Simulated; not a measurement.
Program: an electronic-structure code. Geometries: PBE0-D4/def2-TZVP. ΔE: electronic, gas phase. CCSD(T)/CBS adds triple-zeta CCSD(T) − MP2 to the extrapolated MP2 energy (def2 sets, frozen cores). This one scheme is used for every species. Functionals use def2-TZVPP. B3LYP here is the variant with VWN-RPA as its local correlation; programs differ in this. One conformer a species, not always the lowest.

Reaction (silylene formation by 1,1-elimination): `[CH3][Al]([OH])[SiH2]O` → `[CH3][AlH][OH]` + `O[SiH]`

```json
{"level": "PBE-D4", "ΔE (kcal/mol)": "43.0", "difference from CCSD(T)/CBS": "1.9"}
{"level": "B3LYP-D4", "ΔE (kcal/mol)": "39.7", "difference from CCSD(T)/CBS": "-1.4"}
{"level": "ωB97M-V", "ΔE (kcal/mol)": "37.9", "difference from CCSD(T)/CBS": "-3.2"}
{"level": "r2SCAN", "ΔE (kcal/mol)": "44.8", "difference from CCSD(T)/CBS": "3.7"}
{"level": "PBE0", "ΔE (kcal/mol)": "43.6", "difference from CCSD(T)/CBS": "2.5"}
{"level": "MP2/def2-TZVPP", "ΔE (kcal/mol)": "41.8", "difference from CCSD(T)/CBS": "0.7"}
{"level": "CCSD/def2-TZVPP", "ΔE (kcal/mol)": "39.1", "difference from CCSD(T)/CBS": "-2.0"}
{"level": "HF/def2-QZVPP", "ΔE (kcal/mol)": "37.3", "difference from CCSD(T)/CBS": "-3.8"}
{"level": "MP2/def2-QZVPP", "ΔE (kcal/mol)": "42.6", "difference from CCSD(T)/CBS": "1.5"}
{"level": "HF/CBS(def2)", "ΔE (kcal/mol)": "37.3", "difference from CCSD(T)/CBS": "-3.8"}
{"level": "CCSD(T)/CBS", "ΔE (kcal/mol)": "41.1", "difference from CCSD(T)/CBS": "0"}
```

Largest T1 diagnostic among the species: 0.016.

From PBE to PBE0 (25 % exact exchange), in def2-TZVPP and without D4, ΔE moves by +2.4 kcal/mol. In def2-TZVPP, CCSD(T) changes the Hartree–Fock value by +2.3 kcal/mol (the triples alone add +0.5 kcal/mol) and MP2 changes it by +4.5 kcal/mol. The D4 term adds +2.8 kcal/mol with B3LYP and +1.6 kcal/mol with PBE0; it sums over pairs of atoms, weighted by their polarisabilities, and B3LYP, whose exchange is more repulsive, gets the larger term.

CCSD(T)/CBS has its own doubt, a few kJ/mol and more with outer-core shells, so smaller differences from it don't rank the levels.

Wall times of runs on species here (4 to 12 atoms): PBE-D4/def2-TZVPP single point (3 runs), 0.4 to 3.1 s each on 2 to 4 threads; B3LYP-D4/def2-TZVPP single point (3 runs), 0.4 to 5.5 s each on 2 to 4 threads; CCSD(T)/def2-QZVPP single point, 8.5 s on 4 threads; wB97M-V/def2-TZVPP single point (3 runs), 1.2 to 14 s each on 2 to 4 threads; MP2/def2-QZVPP single point (2 runs), 18 to 24 s each on 2 to 4 threads; PBE0-D4/def2-TZVP vibrational analysis (2 runs), 6 to 98 s each on 2 to 4 threads. They ran on Arm Neoverse V2 or Intel Xeon Platinum 8375C (where recorded). Some hosts were shared with other jobs. The program was a development build.
